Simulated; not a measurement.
Question: Species: Hs. Configuration: [Rn] 5f14 6d6 7s2. Method: scalar-relativistic Kohn-Sham, PBE, spin-unpolarised, spherical densities, finite nucleus; Fermi nuclear charge, rms radius 5.97 fm (estimated from 0.836 A^(1/3) + 0.57 fm); computed with a radial shooting solver on a logarithmic mesh with Libxc functionals. Some entries of the table are withheld. Estimate them.

| orbital | occ. | eigenvalue (hartree) | <r> (bohr) |
|---|---|---|---|
| 1s | 2 | -6398.970 | 0.01051 |
| 2s | 2 | -1279.500 | 0.04408 |
| 2p | 6 | -985.9125 | 0.04359 |
| 3s | 2 | -339.1884 | 0.1147 |
| 3p | 6 | (1) | 0.1231 |
| 3d | 10 | -208.7050 | (2) |
| 4s | 2 | -94.64455 | 0.2449 |
| 4p | 6 | -69.10318 | 0.2720 |
| 4d | 10 | (3) | 0.2808 |
| 4f | 14 | -30.56985 | 0.2679 |
| 5s | 2 | -23.44305 | 0.4875 |
| 5p | 6 | -15.04871 | 0.5601 |
| 5d | 10 | -8.02221 | 0.6368 |
| 6s | 2 | -3.84538 | 1.025 |
| 6p | 6 | -1.73342 | 1.294 |
| 5f | 14 | -1.57989 | 0.8013 |
| 7s | 2 | (4) | 2.784 |
| 6d | 6 | -0.18969 | 2.090 |

Answer: 
(1) 3p eigenvalue (hartree): -260.3940
(2) 3d <r> (bohr): 0.1133
(3) 4d eigenvalue (hartree): -49.41213
(4) 7s eigenvalue (hartree): -0.28268

Cost: the calculation behind this took 0.19 s on one thread (processor not recorded).
